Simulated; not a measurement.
Species: Fr XIII. Configuration: [Xe] 4f14 5d7. Method: scalar-relativistic Kohn-Sham, PBEsol, spin-polarised, spherical densities, finite nucleus; open shells are filled with parallel spins first (spin-orbit coupling, left out, can overturn this in heavy ions); Fermi nuclear charge, rms radius 5.6951 fm; computed with a radial shooting solver on a logarithmic mesh with Libxc functionals.

Radial electron density D(r) = 4 pi r^2 rho(r):

```
   r/bohr * D(r) (the largest magnitude, 165, reaches the edge; | marks zero)
0.0007654 |   *
 0.001021 |     *
 0.001351 |       *
 0.001802 |           *
 0.002384 |                *
 0.003179 |                     *
 0.004207 |                            *
  0.00561 |                                  *
 0.007423 |                                       *
 0.009901 |                                        *
   0.0131 |                                      *
  0.01747 |                                    *
  0.02312 |                                     *
  0.03059 |                                             *
   0.0408 |                                                      *
  0.05398 |                                                     *
    0.072 |                                            *
  0.09526 |                                             *
   0.1271 |                                                    *
   0.1681 |                                          *
   0.2242 |                              *
   0.2967 |                                   *
   0.3957 |                              *
   0.5236 |               *
   0.6983 |         *
   0.9239 |      *
    1.222 |  *
     1.63 *
    2.157 *
    2.877 *
```

D(r) has 4 maxima, at r = 0.00951, 0.0456, 0.127, 0.321 bohr, and minima at 0.0189, 0.0812, 0.228 bohr, inside which lie 1.86, 10.91, 30.06 electrons.

Run time: the run behind this took 0.29 s of wall time on one thread (processor not recorded).
